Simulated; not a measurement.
Db3+, configuration [Rn] 5f14 6d1 7s1 (not the ground configuration). Calculated with a radial shooting solver on a logarithmic mesh with Libxc functionals: Dirac Kohn-Sham, PBEsol, spin-unpolarised, spherical densities, point nucleus; open shells are shared between the two j in proportion to 2j + 1.

Unscreened Slater integrals over Kohn-Sham orbitals (cm^-1). Large and small components are both included.

| integral | value |
|---|---|
| F0(6d5/2,6d5/2) | 95492 |
| F2(6d5/2,6d5/2) | 51364 |
| F4(6d5/2,6d5/2) | 34405 |
| F0(6d5/2,7s1/2) | 82951 |
| G2(6d5/2,7s1/2) | 32521 |
| F0(6d5/2,6d3/2) | 97844 |
| F2(6d5/2,6d3/2) | 52461 |
| G2(6d5/2,6d3/2) | 52279 |
| G4(6d5/2,6d3/2) | 35027 |
| F0(6d5/2,5f7/2) | 118610 |
| F2(6d5/2,5f7/2) | 35572 |
| F4(6d5/2,5f7/2) | 17940 |
| G1(6d5/2,5f7/2) | 15250 |
| G3(6d5/2,5f7/2) | 12545 |
| G5(6d5/2,5f7/2) | 9772.6 |
| F0(7s1/2,7s1/2) | 75844 |
| F0(7s1/2,6d3/2) | 84232 |
| G2(7s1/2,6d3/2) | 29915 |
| F0(7s1/2,5f7/2) | 95550 |
| G3(7s1/2,5f7/2) | 5389.8 |
| F0(6d3/2,6d3/2) | 100440 |
| F2(6d3/2,6d3/2) | 53936 |
| F0(6d3/2,5f7/2) | 124070 |
| F2(6d3/2,5f7/2) | 39305 |
| G3(6d3/2,5f7/2) | 14849 |
| G5(6d3/2,5f7/2) | 11467 |
| F0(5f7/2,5f7/2) | 218980 |
| F2(5f7/2,5f7/2) | 109650 |
| F4(5f7/2,5f7/2) | 72143 |
| F6(5f7/2,5f7/2) | 53207 |

The calculation behind this needed 0.18 s of wall time on one thread (processor not recorded).
